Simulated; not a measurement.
`CBCC#CC` + `[OH][GeH3]` → `CC#C[O][GeH3]` + `CBC`  (substitution at a C–C bond)

Isolated molecules relaxed with PBE0-D4/def2-TZVP; ΔE leaves out vibrations. CCSD(T)/CBS is the MP2 limit (def2-TZVPP, def2-QZVPP) plus CCSD(T) − MP2 in def2-TZVPP, frozen cores. DFT in def2-TZVPP. B3LYP here is the variant with VWN-RPA as its local correlation; programs differ in this. For Ge outer-core shells are correlated without core-valence functions, which leaves a few kJ/mol of doubt a bond. Scalar relativity is left out up to krypton. Each species was taken in one conformer, which may not be the lowest.

Question: Is it downhill or uphill in electronic energy at CCSD(T)/CBS, and by how much? (Best estimate.)

Answer: Computed: Uphill: ΔE = +0.68 eV.

Question: What do these levels give: PBE-D4, r2SCAN-D4, B3LYP-D4, ωB97M-V, B2PLYP, PBE, MP2/def2-TZVPP, SCS-MP2/def2-TZVPP, CCSD/def2-TZVPP, HF/def2-QZVPP, SCS-MP2/def2-QZVPP, HF/CBS(def2)? (Estimate.)

Answer: Computed: PBE-D4 0.60, r2SCAN-D4 0.62, B3LYP-D4 0.54, ωB97M-V 0.60, B2PLYP 0.58, PBE 0.57, MP2/def2-TZVPP 0.75, SCS-MP2/def2-TZVPP 0.68, CCSD/def2-TZVPP 0.62, HF/def2-QZVPP 0.44, SCS-MP2/def2-QZVPP 0.70, HF/CBS(def2) 0.44 eV.

Largest T1 diagnostic among the species: 0.012.

In def2-TZVPP, CCSD(T) changes the Hartree–Fock value by +0.22 eV (the triples alone add +0.03 eV) and MP2 changes it by +0.31 eV. The D4 term adds +0.04 eV with B3LYP and +0.02 eV with PBE0; it sums over pairs of atoms, weighted by their polarisabilities, and B3LYP, whose exchange is more repulsive, gets the larger term.

Wall-clock times of runs on species here (6 to 15 atoms): PBE-D4/def2-TZVPP single point (4 runs), 0.4 to 2.6 s each; B3LYP-D4/def2-TZVPP single point (4 runs), 0.55 to 5.5 s each; PBE0-D4/def2-TZVP relaxation (4 runs), 2.2 to 40 s each; CCSD(T)/def2-TZVPP single point (4 runs), 2.5 s to 9.3 min each. They ran on 2 to 4 threads of various Arm Neoverse and Intel Xeon processors (where recorded). Some hosts were shared, so the times are rough. The program was a development build.
